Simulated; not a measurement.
All-electron atom: Au III in [Xe] 4f14 5d9.

Calculated with a radial shooting solver on a logarithmic mesh with Libxc functionals: non-relativistic Kohn-Sham, RPBE, spin-polarised, spherical densities, point nucleus; open shells are filled with parallel spins first (spin-orbit coupling, left out, can overturn this in heavy ions); relativity is left out, which matters for an element this heavy.

Energy parts (Ry):
total: -35736.9648
kinetic: 35728.3420
electron-nucleus: -85003.7805
Hartree: 14221.8188
exchange-correlation: -683.3451

Orbitals (lengths in bohr, moments of r in powers of bohr; r(max) is where P^2 peaks):
orbital	occ.	eigenvalue (Ry)	r(max)	<r^2>
1s up	1	-5372.496	0.01272	0.0004907
1s down	1	-5372.496	0.01272	0.0004907
2s up	1	-897.8485	0.06913	0.007635
2s down	1	-897.8421	0.06913	0.007635
2p up	3	-863.1927	0.05362	0.005633
2p down	3	-863.1879	0.05362	0.005633
3s up	1	-211.3183	0.1889	0.04727
3s down	1	-211.3158	0.1889	0.04727
3p up	3	-194.9947	0.1777	0.04353
3p down	3	-194.9922	0.1777	0.04352
3d up	5	-164.5687	0.1396	0.03354
3d down	5	-164.5645	0.1396	0.03354
4s up	1	-45.80270	0.4214	0.2266
4s down	1	-45.79822	0.4214	0.2266
4p up	3	-38.76157	0.4206	0.2325
4p down	3	-38.75675	0.4206	0.2325
4d up	5	-25.82526	0.4133	0.2450
4d down	5	-25.81931	0.4133	0.2449
4f up	7	-8.49793	0.3704	0.2857
4f down	7	-8.48992	0.3704	0.2852
5s up	1	-7.77605	0.9362	1.180
5s down	1	-7.73202	0.9354	1.178
5p up	3	-5.54660	0.9930	1.402
5p down	3	-5.49931	0.9920	1.400
5d up	5	-2.08408	1.190	2.524
5d down	4	-2.03480	1.189	2.545
6s up	0	-1.43981	2.390	8.334
6s down	0	-1.41758	2.409	8.459
6p up	0	-1.02723	2.877	11.82
6p down	0	-1.01229	2.902	12.00

The highest occupied level is 5d down at -27.685 eV. For comparison, the ionisation energy in NIST's Atomic Spectra Database is 30 eV (theoretical). In exact Kohn-Sham theory the highest level is minus the ionisation energy, but local and semilocal functionals leave it too shallow, through self-interaction and a potential that decays too fast; potentials with the right tail come closer. The electron density at the nucleus is 3.539e+05 e/bohr^3. The spin density at the nucleus is -0.6941 e/bohr^3 (1s -0.0113, 2s -0.0821, 3s -0.0607, 4s 0.1080, 5s -0.6479). Virial ratio -V/T = 2.00024. Spin moment in Bohr magnetons: 1. The density falls to 0.001 e/bohr^3 at r = 3.47 bohr.

Timing: the run behind this took 0.24 s on one thread (processor not recorded).
